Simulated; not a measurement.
Reactions of `N[Si]1([AlH2])CO1`.

Computed with an electronic-structure code on PBE0-D4/def2-TZVP structures; ΔE is electronic, products minus reactants. CCSD(T)/CBS adds triple-zeta CCSD(T) − MP2 to the extrapolated MP2 energy (def2 sets, frozen cores). This one scheme is used for every species, atoms too. DFT in def2-TZVPP. B3LYP here is the variant with VWN-RPA as its local correlation; programs differ in this. No spin–orbit coupling; open shells (•) take unrestricted orbitals. Spin–orbit coupling would lower the free atoms: a little for Al, C, O, Si. def2 core potentials past Kr. Bonds to I, Se are less sure, by a few kJ/mol each and by 10 to 20 or more in all where they break to atoms, as the def2 sets lack core-valence functions. Scalar relativity is left out up to krypton. Each species was taken in one conformer, which may not be the lowest. Close contacts that the SMILES don't draw, and that count in the energies: I···B 2.50 Å in `BCI`.

```json
{"reaction": "`N[Si]1([AlH2])CO1` → Al• + C• + 6 H• + N• + O• + Si•", "CCSD(T)/CBS(def2) (kcal/mol)": "889.9"}
{"reaction": "`N[Si]1([AlH2])CO1` + `CC1(Cl)C=C1` → `N[Si]1(Cl)CO1` + `C[C]1([AlH2])C=C1`", "CCSD(T)/CBS(def2) (kcal/mol)": "-28.3"}
{"reaction": "`N[Si]1([AlH2])CO1` → `O=C[N]([AlH2])[SiH3]`", "CCSD(T)/CBS(def2) (kcal/mol)": "?"}
{"reaction": "`N[Si]1([AlH2])CO1` + `BCI` → `N[Si]1(I)CO1` + `B[CH2][AlH2]`", "CCSD(T)/CBS(def2) (kcal/mol)": "?"}
{"reaction": "`N[Si]1([AlH2])CO1` → `O[SiH]1C[NH][AlH]1`", "CCSD(T)/CBS(def2) (kcal/mol)": "?"}
{"reaction": "`N[Si]1([AlH2])CO1` + `FB1[SiH2][Se]1` → `[AlH2][B]1[SiH2][Se]1` + `N[Si]1(F)CO1`", "CCSD(T)/CBS(def2) (kcal/mol)": "-10.8"}
{"reaction": "`N[Si]1([AlH2])CO1` + `N=C(O)Cl` → `N=[C](O)[AlH2]` + `N[Si]1(Cl)CO1`", "CCSD(T)/CBS(def2) (kcal/mol)": "-36.7"}
{"reaction": "`N[Si]1([AlH2])CO1` + HCl → `N[Si]1(Cl)CO1` + `[AlH3]`", "CCSD(T)/CBS(def2) (kcal/mol)": "-23.4"}
{"reaction": "`N[Si]1([AlH2])CO1` + `O[SiH](F)F` → `O[SiH](F)[AlH2]` + `N[Si]1(F)CO1`", "CCSD(T)/CBS(def2) (kcal/mol)": "8.6"}
{"reaction": "`N[Si]1([AlH2])CO1` + H–F → `N[Si]1(F)CO1` + `[AlH3]`", "CCSD(T)/CBS(def2) (kcal/mol)": "-33.3"}
```

(1) Fill in the missing values. (Estimate.)

Largest T1 diagnostic: 0.018, for Al•.

Results:

(1) Computed: `N[Si]1([AlH2])CO1` → `O=C[N]([AlH2])[SiH3]`: -24.0 kcal/mol; `N[Si]1([AlH2])CO1` + `BCI` → `N[Si]1(I)CO1` + `B[CH2][AlH2]`: -33.5 kcal/mol; `N[Si]1([AlH2])CO1` → `O[SiH]1C[NH][AlH]1`: -28.9 kcal/mol.

Wall times of runs on species here (2 to 12 atoms): PBE0-D4/def2-TZVPP single point (19 runs), 0.15 to 4.4 s each; PBE0-D4/def2-TZVP relaxation (19 runs), 0.65 to 59 s each; CCSD(T)/def2-TZVPP single point (19 runs), 0.25 s to 2.8 min each; PBE0-D4/def2-TZVP vibrational analysis (14 runs), 1.2 s to 2.9 min each. They ran on 2 to 4 threads of various AMD EPYC, Arm Neoverse and Intel Xeon processors (where recorded). Some hosts were shared, so the times are rough. The program was a development build.
